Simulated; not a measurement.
Reactions of CH₆O₂SiSn (`O=C[SiH](O)[SnH3]`).

Calculated with an electronic-structure code (gas phase, PBE0-D4/def2-TZVP geometries, no zero-point term in ΔE). CCSD(T)/CBS adds triple-zeta CCSD(T) − MP2 to the extrapolated MP2 energy (def2 sets, frozen cores). This one scheme is used for every species, atoms too. Functionals use def2-TZVPP. No spin–orbit coupling; open shells (•) take unrestricted orbitals. Spin–orbit coupling would lower the free atoms: a little for C, O, Si; strongly for Sn. Elements past krypton have def2 core potentials. For Sn outer-core shells are correlated without core-valence functions, so the limit isn't a true one: a few kJ/mol of doubt a bond, and 10 to 20 or more in all where bonds break to atoms. One conformer a species, not always the lowest.

```tsv
reaction	ωB97X-V (kcal/mol)	ωB97M-V (kcal/mol)	HF/CBS(def2) (kcal/mol)	CCSD(T)/CBS(def2) (kcal/mol)
`O=C[SiH](O)[SnH3]` + CH₃OH → `CO[SiH](O)C=O` + `[SnH4]`	-26.0	-26.4	-30.9	-24.1
`O=C[SiH](O)[SnH3]` + NH₃ → `N[SiH](O)[SnH3]` + `C=O`	-19.3	-19.5	-22.4	-19.1
`O=C[SiH](O)[SnH3]` + HCl → `O=C[SiH](O)Cl` + `[SnH4]`	-24.6	-25.2	-28.1	-22.6
`O=C[SiH](O)[SnH3]` + H₂S → `O=C[SiH](O)S` + `[SnH4]`	-15.1	-15.6	-16.1	-13.5
`O=C[SiH](O)[SnH3]` + CH₄ → `C[SiH](O)[SnH3]` + `C=O`	-3.9	-4.0	-5.0	-4.1
`O=C[SiH](O)[SnH3]` → C• + 6 H• + 2 O• + Si• + Sn•	875.1	870.3	601.8	874.2
`O=C[SiH](O)[SnH3]` + BH₃ → `B[SiH](O)C=O` + `[SnH4]`	5.1	5.7	5.5	7.3
`O=C[SiH](O)[SnH3]` + CH₄ → `C[SiH](O)C=O` + `[SnH4]`	0.6	0.2	-0.9	2.6
`O=C[SiH](O)[SnH3]` → `O=[CH][SnH3]` + `O[SiH]`	52.3	48.5	47.0	50.9
`O=C[SiH](O)[SnH3]` + H₂O → `O=C[SiH](O)O` + `[SnH4]`	-25.7	-26.1	-30.9	-23.1
```

Largest T1 diagnostic: 0.016, for `O[SiH]`.

Wall-clock times of runs on species here (2 to 12 atoms): B97M-V/def2-TZVPP single point (14 runs), 0.55 to 9.5 s each; wB97X-V/def2-TZVPP single point (20 runs), 0.45 to 11 s each; PBE0-D4/def2-TZVP vibrational analysis (14 runs), 0.8 s to 2.1 min each; CCSD(T)/def2-TZVPP single point (20 runs), 0.25 s to 6.2 min each. They ran on 2 to 4 threads of various AMD EPYC, Arm Neoverse and Intel Xeon processors (where recorded). Some hosts were shared, and the program was a development build.
